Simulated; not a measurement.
One change: `BNC(C)C` becomes `CC(C)C=O`.

PBE0-D4/def2-TZVP geometries, multiplicity 1. Each molecule was computed in one conformer, which needn't be the lowest.

```csv
property,`BNC(C)C`
zero-point energy (PBE0-D4/def2-TZVP) / kJ/mol,349.7
HOMO energy (ωB97M-V/def2-TZVPP) / eV,-10.18
LUMO energy (ωB97M-V/def2-TZVPP) / eV,2.04
HOMO–LUMO gap (PBE0/def2-TZVPP) / eV,8.10
LUMO energy (B3LYP/def2-TZVPP) / eV,0.03
HOMO–LUMO gap (B3LYP/def2-TZVPP) / eV,7.63
```

Q: What does the change do to each property? (An estimate is asked.)

A: The calculation gave: 
```json
{"property": "zero-point energy (PBE0-D4/def2-TZVP) / kJ/mol", "`CC(C)C=O`": "295.8", "shift": "-53.9"}
{"property": "HOMO energy (ωB97M-V/def2-TZVPP) / eV", "`CC(C)C=O`": "-9.75", "shift": "0.43"}
{"property": "LUMO energy (ωB97M-V/def2-TZVPP) / eV", "`CC(C)C=O`": "1.61", "shift": "-0.43"}
{"property": "HOMO–LUMO gap (PBE0/def2-TZVPP) / eV", "`CC(C)C=O`": "6.71", "shift": "-1.39"}
{"property": "LUMO energy (B3LYP/def2-TZVPP) / eV", "`CC(C)C=O`": "-0.93", "shift": "-0.96"}
{"property": "HOMO–LUMO gap (B3LYP/def2-TZVPP) / eV", "`CC(C)C=O`": "6.20", "shift": "-1.43"}
```

With PBE0 the HOMO rises by 0.49 eV and the LUMO falls by 0.90 eV, so the gap narrows by about 1.39 eV. PBE moves the HOMO by 0.80 eV and ωB97M-V by 0.43 eV. The zero-point energy changes by -53.9 kJ/mol with -6 modes.

B3LYP here is the variant with VWN-RPA as its local correlation; programs differ in this.

Positive LUMOs are unbound, so they and the gaps depend on the basis.

Wall-clock times of runs on species here (13 to 15 atoms): PBE0-D4/def2-TZVPP single point (2 runs), 2.1 to 2.7 s each; B97M-V/def2-TZVPP single point (2 runs), 5.5 to 8.5 s each; wB97M-V/def2-TZVPP single point (2 runs), 7.5 to 11 s each; PBE0-D4/def2-TZVP relaxation (2 runs), 14 to 29 s each; PBE0-D4/def2-TZVP vibrational analysis (2 runs), 2.2 to 2.9 min each. They ran on 4 threads of Arm Neoverse V2 or Intel Xeon Platinum 8375C. The hosts were shared with other jobs. The program was a development build.
